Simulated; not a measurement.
The lawrencium ion Lr12+, 91 electrons, occupied as [Xe] 4f14 5d10 5f(5/2: 6, 7/2: 4) 6s1 6p(1/2: 2, 3/2: 0) (not the ground configuration). Method: Dirac Kohn-Sham, relativistic LDA (MacDonald-Vosko exchange, VWN5 correlation), spin-unpolarised, spherical densities, finite nucleus; Fermi nuclear charge, rms radius 5.95 fm (estimated from 0.836 A^(1/3) + 0.57 fm); computed with a radial shooting solver on a logarithmic mesh with Libxc functionals.

X-ray form factor f0, the Fourier transform of the density (f0(0) = 91):

sin(theta)/lambda (1/angstrom)  f0 (electrons)
0.05                                    90.555
0.1                                     89.249
0.15                                    87.167
0.2                                     84.440
0.25                                    81.223
0.3                                     77.684
0.4                                     70.252
0.5                                     63.133
0.6                                     56.860
0.8                                     47.189
1                                       40.436
1.25                                    34.227
1.5                                     29.244
2                                       21.473

Time and hardware: the run behind this took 0.25 s (wall time) on one thread (processor not recorded).
